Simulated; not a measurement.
The cluster C₈S⁺. The state is a doublet with charge 1. Geometry PBE0-D4/def2-SVP; atoms count from 1.

Cartesian coordinates in Å:
```
S 0.663 -1.525 0.218
C -1.416 1.263 4.410
C 0.592 -0.207 -2.341
C 0.561 -0.688 -1.187
C -0.599 -0.054 2.348
C -1.178 0.537 3.378
C 0.878 0.970 -4.619
C 0.584 0.311 -3.557
C -0.084 -0.606 1.350
```

The charge 1 doublet is spin-contaminated (final ⟨S²⟩ up to 1.32, 0.75 for a pure state). Another isomer (doublet) lies 5.00 eV lower at PBE0-D4/def2-TZVP; other spin states weren't run for this one.

Estimate the Mulliken populations from the PBE0/def2-TZVP orbitals of the program.


```csv
atom,charge (e),spin (α − β)
S1,0.40,-0.23
C2,0.08,0.32
C3,0.19,-0.23
C4,-0.05,0.24
C5,0.19,-0.23
C6,0.07,0.29
C7,0.08,0.32
C8,0.07,0.29
C9,-0.05,0.24
```
Mulliken values depend strongly on the basis.

Where does the spin sit?

Summed by element: S -0.23, C 1.23, of 1 unpaired in all. Largest on single atoms: C2 0.32, C7 0.32, C8 0.29.

And the Mayer bond orders between heavy atoms (over 0.3)?

S1–C4 1.43 (1.64 Å); S1–C9 1.43 (1.64 Å); C2–C6 1.82 (1.28 Å); C3–C4 2.05 (1.25 Å); C3–C8 1.72 (1.32 Å); C5–C6 1.72 (1.32 Å); C5–C9 2.05 (1.25 Å); C7–C8 1.82 (1.28 Å).
